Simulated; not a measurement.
Species: Bi3+. Configuration: [Hg].

Calculated with a radial shooting solver on a logarithmic mesh with Libxc functionals: scalar-relativistic Kohn-Sham, PBEsol, spin-polarised, spherical densities, point nucleus.

Energy parts (eV):
part                       energy
total                  -585680.39
kinetic                 664552.85
electron-nucleus      -1462206.51
Hartree                 222533.74
exchange-correlation    -10560.47

Orbitals (lengths in bohr, moments of r in powers of bohr; r(max) is where P^2 peaks):
\begin{tabular}{lrrr}
orbital & occ. & eigenvalue (eV) & r(max) \\ \hline
1s & 2 & -90686.33 & 0.009655 \\
2s & 2 & -16317.15 & 0.05619 \\
2p & 6 & -13960.40 & 0.04691 \\
3s & 2 & -3959.959 & 0.1585 \\
3p & 6 & -3286.880 & 0.1589 \\
3d & 10 & -2611.518 & 0.1294 \\
4s & 2 & -930.2449 & 0.3558 \\
4p & 6 & -709.7535 & 0.3760 \\
4d & 10 & -458.0285 & 0.3815 \\
4f & 14 & -180.7834 & 0.3418 \\
5s & 2 & -185.8537 & 0.7701 \\
5p & 6 & -123.8462 & 0.8598 \\
5d & 10 & -54.8433 & 1.032 \\
6s & 2 & -40.0868 & 1.809 \\
\end{tabular}

The highest occupied level is 6s at -40.087 eV. For comparison, the ionisation energy in NIST's Atomic Spectra Database is 45.4 eV (measured). In exact Kohn-Sham theory the highest level is minus the ionisation energy, but local and semilocal functionals leave it too shallow, through self-interaction and a potential that decays too fast; potentials with the right tail come closer. The density falls to 0.001 e/bohr^3 at r = 3.45 bohr. Summed over all electrons, <r^2> = 41.04 bohr^2, which gives a Langevin (diamagnetic) susceptibility term of -32.5 x 10^-6 cm^3/mol.

Beside tabulated values, note that scalar-relativistic runs lack spin-orbit coupling.

Timing: the run behind this took 0.25 s (wall time) on one thread (processor not recorded).
